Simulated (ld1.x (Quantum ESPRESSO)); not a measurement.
**LDA (PZ) ultrasoft dataset for Br (Z = 35), fully relativistic all-electron reference.**

Br, ultrasoft, made with ld1.x (Quantum ESPRESSO) 7.5 (LDA (PZ), fully relativistic). Core [Ar], reference 3d10 4s2 4p5. Waves: 4s (bound): rcut 1.25, rcutus 1.65 bohr; 4s channel at -0.85 Ry: rcut 1.25, rcutus 1.65 bohr; 4p (bound): rcut 1.05, rcutus 1.40 bohr; 4p channel at 3.2 Ry: rcut 1.05, rcutus 1.40 bohr; 3d (bound): rcut 0.80, rcutus 1.05 bohr; 3d channel at -2.55 Ry: rcut 0.80, rcutus 1.05 bohr. Local part: all-electron potential smoothed inside 0.95 bohr (lloc = -1). Core correction: none. Augmentation charge: built from norm-conserving waves at rcut, not smoothed further.

Open shells are filled in proportion to 2j + 1 (rel_dist='average').

All-electron outer shells of the reference configuration (LDA (PZ), scalar-relativistic, ld1.x):

```tsv
shell	level (eV)	outermost node (bohr)	outermost maximum (bohr)
3s	-237.20	0.23	0.48
3p	-173.21	0.21	0.48
3d	-67.00	–	0.43
4s	-20.32	0.67	1.41
4p	-8.01	0.70	1.66
```

Results:

```json
{"Cutoffs needed": "140 Ry and 230 Ry (the cutoffs (Ry, on a coarse ladder) from which the occupation-weighted sum of valence levels, in a spherical-Bessel basis at the reference potential, stays within 10 and 1 mRy of its value at 400 Ry)", "Ghost test": "ghost state, extra bound levels that the all-electron valence spectrum of the same l lacks: s at -146.6 eV; a true bound ghost makes a file unfit for plane-wave use (spherical-Bessel basis up to 400 Ry, 20 bohr box)", "Configuration tests": "test run stopped at test 3 of 7 (negative rho)", "Lowest eigenvalue of the overlap operator": "0.21 (s channel)"}
```

Generation and tests took about 2.4 s on one core of a shared server CPU.
